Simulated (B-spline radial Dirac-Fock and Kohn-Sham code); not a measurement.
## No⁴⁺: non-radiative channels of the 3s vacancy

System: nobelium as No⁴⁺, 1s2 2s2 2p6 3s2 3p6 3d10 4s2 4p6 4d10 4f14 5s2 5p6 5d10 5f12 6s2 6p6.

Level of theory: independent-particle rates on relativistic LDA orbitals of the hole state (multipoles up to L = 3, Coulomb Auger matrix elements, transition energies from Dirac-Fock); a B-spline atomic structure program. Kinetic energies are configuration averages from the vacuum level; the two-hole energies are estimated from single-hole states.

| transition | kinetic energy (eV) | width (meV) | share (%) |
| --- | --- | --- | --- |
| M1-M2O3 | 63.16 | 412 | 2.1 |
| M1-M2O4 | 195.5 | 246 | 1.2 |
| M1-M2O5 | 212.5 | 306 | 1.5 |
| M1-M3N3 | 389.2 | 534 | 2.7 |
| M1-M4N1 | 432.1 | 563 | 2.8 |
| M1-M5N1 | 718.2 | 747 | 3.7 |
| M1-M3N5 | 786.9 | 555 | 2.8 |
| M1-M4N3 | 1067.9 | 255 | 1.3 |
| M1-M3N6 | – | 4280 | 21.3 |
| M1-M3N7 | – | 5030 | 25.1 |
| M1-M5N3 | 1354.3 | 276 | 1.4 |
| M1-M3O1 | 1389.1 | 231 | 1.2 |
| M1-M4N4 | 1392.9 | 182 | 0.9 |
| M1-M4N5 | 1466.4 | 203 | 1.0 |
| M1-M3O2 | 1477.8 | 249 | 1.2 |
| M1-M5N4 | 1676.5 | 240 | 1.2 |
| M1-M5N5 | 1753.8 | 311 | 1.5 |
| M1-M3O6 | 1889.2 | 368 | 1.8 |
| M1-M3O7 | 1892.1 | 420 | 2.1 |
| M1-M4N6 | – | 210 | 1.0 |
| M1-M4N7 | – | 209 | 1.0 |
| M1-M5N6 | – | 271 | 1.4 |
| M1-M5N7 | – | 380 | 1.9 |
| M1-N1N5 | 4404.7 | 216 | 1.1 |

A dash stands for an energy that rests on an unreliable hole state.

Coster-Kronig rates are the weakest part of this model and often come out 1.5 to 2.5 times too large. The listed channels hold 83 % of the non-radiative rate. Summed by principal shells, of 20.1 eV in all: MMN 72.4 %, MMO 16.2 %, MNN 6.8 %, MNO 2.3 %, MMP 1.9 %, MNP 0.2 %.

Values without a named source are computed, but for edge energies of neutral atoms, which are taken from tables.
